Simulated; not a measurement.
Results of a calculation; reference values are marked as such.
Species: Og. Configuration: [Rn] 5f14 6d10 7s2 7p6 (a chosen configuration; the ground configuration is not known). Level of theory: scalar-relativistic Kohn-Sham, r2SCAN, spin-polarised, spherical densities, finite nucleus; meta-GGA in the generalised Kohn-Sham scheme; Fermi nuclear charge, rms radius 6.14 fm (estimated from 0.836 A^(1/3) + 0.57 fm) (a radial shooting solver on a logarithmic mesh with Libxc functionals).

Radial electron density D(r) = 4 pi r^2 rho(r):

| r (bohr) | D(r) (e/bohr) |
|---|---|
| 0.0004264 | 43.22 |
| 0.0005825 | 58.97 |
| 0.0008021 | 79.24 |
| 0.001096 | 103.0 |
| 0.001509 | 130.4 |
| 0.002062 | 157.7 |
| 0.002817 | 180.9 |
| 0.003879 | 194.2 |
| 0.005299 | 191.7 |
| 0.007298 | 174.8 |
| 0.00997 | 158.4 |
| 0.01362 | 165.9 |
| 0.01876 | 208.6 |
| 0.02562 | 249.6 |
| 0.03529 | 236.3 |
| 0.04821 | 199.4 |
| 0.06586 | 226.1 |
| 0.0907 | 249.4 |
| 0.1239 | 187.2 |
| 0.1706 | 190.5 |
| 0.2331 | 177.7 |
| 0.3185 | 93.78 |
| 0.4386 | 88.87 |
| 0.5992 | 66.08 |
| 0.8251 | 36.23 |
| 1.127 | 22.08 |
| 1.54 | 11.13 |
| 2.121 | 5.579 |
| 2.897 | 2.640 |
| 3.99 | 0.7723 |
| 5.451 | 0.1115 |
| 7.447 | 0.006239 |

D(r) has 5 maxima, at r = 0.00434, 0.0282, 0.0837, 0.195, 0.446 bohr, and minima at 0.0110, 0.0506, 0.142, 0.365 bohr, inside which lie 1.76, 10.38, 30.17, 62.69 electrons.

Time and hardware: the calculation behind this took 0.43 s (wall time) on one thread (processor not recorded).
